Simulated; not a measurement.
Input:

Input:
```yaml
crystal:
  periodic: [false, false, false]
  atoms:
    - {symbol: Ga, position_ang: [0.30374815, 0.11982264, 0.09043944]}
    - {symbol: F, position_ang: [-0.68066706, 0.93279515, -1.13588949]}
    - {symbol: F, position_ang: [-0.36557658, -1.34551759, 0.82437587]}
basis:
  gaussian:
    orbitals: def2-TZVP
hamiltonian:
  xc: {name: PBE0}
magnetization: {spin_polarized: true, initial_magnetization: 1}
relax: {f_tol: 0.003, max_steps: 100}
```

### Question
What final total energy does it print?

### Answer
-2124.23648 Eh (PBE0/def2-TZVP). The basis has 110 functions.
